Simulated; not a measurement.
Reactions of C$_{2}$H$_{7}$SSb, SMILES `C[CH](S)[SbH2]`.

Gas-phase electronic energies from the program, PBE0-D4/def2-TZVP geometries. CCSD(T)/CBS is the MP2 limit (def2-TZVPP, def2-QZVPP) plus CCSD(T) − MP2 in def2-TZVPP, frozen cores. This one scheme is used for every species. def2 core potentials past Kr. For Ga, Sb, Te outer-core shells are correlated without core-valence functions, which leaves a few kJ/mol of doubt a bond. Scalar relativity is left out up to krypton. Each species was taken in one conformer, which may not be the lowest.

| reaction | HF/CBS(def2) (eV) | CCSD(T)/CBS(def2) (eV) |
| --- | --- | --- |
| `C[CH](S)[SbH2]` + `C=NCO` → `C=NC[O][SbH2]` + `CCS` | -0.45 | -0.29 |
| `C[CH](S)[SbH2]` + CH₃SH → `CSC(C)S` + stibine | 0.10 | 0.15 |
| `C[CH](S)[SbH2]` + `C1CC1` → `CC1CC1` + `S[CH2][SbH2]` | -0.13 | -0.02 |
| `C[CH](S)[SbH2]` + H₂O → `[OH][SbH2]` + `CCS` | -0.51 | -0.15 |
| `C[CH](S)[SbH2]` + `[OH][GaH2]` → `[GaH2][O][SbH2]` + `CCS` | -0.60 | -0.29 |
| `C[CH](S)[SbH2]` + `CC(C)BO` → `O[BH][SbH2]` + `CC(C)C(C)S` | 0.02 | -0.03 |
| `C[CH](S)[SbH2]` + NH₃ → `[NH2][SbH2]` + `CCS` | -0.29 | 0.02 |
| `C[CH](S)[SbH2]` + CH₃OH → `COC(C)S` + stibine | 0.06 | 0.28 |
| `C[CH](S)[SbH2]` + H₂Te → `[SbH2][TeH]` + `CCS` | -1.36 | -1.11 |
| `C[CH](S)[SbH2]` + `CC(C)Cl` → `[Cl][SbH2]` + `CC(C)C(C)S` | -1.14 | -1.01 |

Largest T1 diagnostic: 0.016, for `[GaH2][O][SbH2]`.

Wall times of runs on species here (3 to 18 atoms): PBE0-D4/def2-TZVPP single point (25 runs), 0.2 to 11 s each on 2 to 4 threads, plus one NVIDIA H100 GPU for one of the runs; PBE0-D4/def2-TZVP vibrational analysis (21 runs), 0.8 s to 3.4 min each on 2 to 4 threads. They ran on various AMD EPYC, Arm Neoverse and Intel Xeon processors (where recorded). Some hosts and some GPUs were shared, and the program was a development build.
